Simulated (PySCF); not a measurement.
A PySCF script (with the pyscf-properties extension) for the NMR shieldings of `InChI=1S/C4H9AsOSi2/c1-4(6)2-3-8(5)7/h8H,5H2,1,7H3/t8-/m1/s1`, on a GFN2-xTB geometry:

```python
import basis_set_exchange as bse
import numpy as np
from pyscf import gto, dft
from pyscf.prop import nmr

atoms = """
C     3.310889   -0.583742   -0.402913
C     2.809125   -0.384498    1.008880
O     3.527163   -0.322829    1.978610
C     1.378366   -0.271270    1.078006
C     0.174211   -0.165545    1.156911
Si   -1.678615   -0.019432    1.161989
Si   -2.241756    1.897181   -0.046938
As   -2.454026   -2.082568    0.332460
H     2.840269   -1.463300   -0.838729
H     4.391151   -0.703951   -0.400455
H     3.037521    0.279155   -1.008204
H    -2.029406    0.063242    2.596786
H    -3.260633    1.569846   -1.053571
H    -2.799152    2.948019    0.806247
H    -1.093879    2.458819   -0.761898
H    -2.090699   -1.698961   -1.075273
H    -3.827529   -1.508136    0.107645
"""
names = dict.fromkeys(["C", "O", "Si", "As", "H"], "pcSseg-1")
basis = {el: gto.basis.parse(bse.get_basis(n, elements=[el], fmt="nwchem")) for el, n in names.items()}
mol = gto.M(atom=atoms, basis=basis, charge=0, verbose=0)
mf = dft.RKS(mol, xc="PBE0")
mf.grids.level = 2
mf.grids.alignment = dft.numint.BLKSIZE   # the property module wants whole blocks of grid points
mf.conv_tol = 1e-9
mf.kernel()

calc = nmr.RKS(mf)   # GIAO
C = mf.mo_coeff
Co = C[:, mf.mo_occ > 0]
resp = mf.gen_response(singlet=True, hermi=2)
def vind(x):   # induced exchange potential for any number of trial vectors
    d = np.einsum("pi,xij,qj->xpq", C, 2 * x.reshape(-1, C.shape[1], Co.shape[1]), Co, optimize=True)
    return np.einsum("xpq,pi,qj->xij", resp(d - d.transpose(0, 2, 1)), C, Co, optimize=True).ravel()
mo1, _ = nmr.rhf.solve_mo1(calc, with_cphf=vind)
sigma = calc.kernel(mo1)
for i, s in enumerate(sigma):   # ppm
    w = np.linalg.eigvalsh((s + s.T) / 2)
    print("%2d %-2s iso %8.1f  s11 %8.1f  s22 %8.1f  s33 %8.1f" % (i, mol.atom_pure_symbol(i), w.mean(), *w))
```

**Question.** What does it print?

**Answer.** 
```
 0 C  iso    150.0  s11    125.5  s22    132.3  s33    192.1
 1 C  iso     -0.4  s11   -102.6  s22      0.3  s33    101.1
 2 O  iso   -375.5  s11  -1005.6  s22   -473.6  s33    352.7
 3 C  iso     73.4  s11    -29.5  s22    -10.7  s33    260.5
 4 C  iso     87.2  s11      5.5  s22     32.5  s33    223.7
 5 Si iso    428.3  s11    406.9  s22    426.0  s33    452.0
 6 Si iso    448.5  s11    421.0  s22    446.2  s33    478.4
 7 As iso   1948.7  s11   1825.7  s22   1949.2  s33   2071.1
 8 H  iso     29.3  s11     26.0  s22     30.3  s33     31.5
 9 H  iso     29.6  s11     26.4  s22     27.3  s33     35.1
10 H  iso     29.3  s11     26.2  s22     29.8  s33     31.8
11 H  iso     26.9  s11     23.5  s22     24.3  s33     32.8
12 H  iso     28.1  s11     24.2  s22     27.3  s33     32.9
13 H  iso     27.9  s11     24.4  s22     25.3  s33     34.0
14 H  iso     27.9  s11     24.3  s22     26.5  s33     32.9
15 H  iso     29.7  s11     22.8  s22     24.9  s33     41.4
16 H  iso     29.8  s11     22.5  s22     24.6  s33     42.3
```

These numbers come from an equivalent density-fitted implementation of the same equations, which agrees with the script to about 0.01 ppm for H and up to a few tenths of a ppm for heavy atoms, so last digits may differ.

Relativistic effects, spin–orbit coupling among them, are left out; they matter for As and for the light atoms bonded to it.

Size and cost of the density-fitted run: 219 basis functions, 110 s wall time on 1 thread of an Arm Neoverse N1, shared host; peak memory 0.98 GiB.
